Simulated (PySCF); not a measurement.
**Working with the constants of NaAt⁺**

UHF-CCSD(T) constants of NaAt⁺, ²Π (doublet), unpaired electrons π ↑ (basis Na def2-SVP, At def2-SVP with ECP60; scalar-relativistic core potentials; PySCF 2.14; masses 22.9898 and 209.9871 u):

```
ωe              : 120.6 cm⁻¹
ωexe            : 1.01 cm⁻¹
Be              : 0.075268 cm⁻¹
αe              : 0.000750 cm⁻¹
D (centrifugal) : 1.17e-07 cm⁻¹
```

Question: Give the vibrational terms G(v) and spacings up to v = 6.

Answer: G(v) = ωe(v+½) − ωexe(v+½)².

| v | G(v) (cm⁻¹) | G(v) − G(v−1) | Bv (cm⁻¹) |
| --- | --- | --- | --- |
| 0 | 60.0 |  | 0.07489 |
| 1 | 178.6 | 118.6 | 0.07414 |
| 2 | 295.2 | 116.6 | 0.07339 |
| 3 | 409.7 | 114.5 | 0.07264 |
| 4 | 522.2 | 112.5 | 0.07189 |
| 5 | 632.7 | 110.5 | 0.07114 |
| 6 | 741.2 | 108.5 | 0.07039 |

Correlated steps freeze 5 core orbitals. These are scalar-relativistic numbers at best; spin–orbit coupling would shift them, the dissociation energy most. The state was picked by a PBE0 search and need not be the measured ground state.
